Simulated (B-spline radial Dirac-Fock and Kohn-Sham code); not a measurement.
**Compton profile of Fm⁹⁸⁺**

System: Fm⁹⁸⁺, 1s2.

The computed values come from a B-spline atomic structure program: the impulse approximation on Dirac-Fock densities. pz is in atomic units of momentum; subshell profiles are per electron, for a selection of subshells; open shells are spread over both j values by their weights.

```
 pz   J total  J 1s1/2
  0   0.01285  0.00642
  4   0.01280  0.00640
  5   0.01278  0.00639
  7   0.01272  0.00636
 10   0.01258  0.00629
 15   0.01226  0.00613
 20   0.01183  0.00591
 30   0.01072  0.00536
 40  0.009407  0.00470
 60  0.006763  0.00338
100  0.003092  0.00155
```

J(0) = 0.01285. The 1s1/2 subshell gives the largest part, 100 %.

Mean momentum ⟨p⟩ by subshell (a.u.): 1s1/2 133.
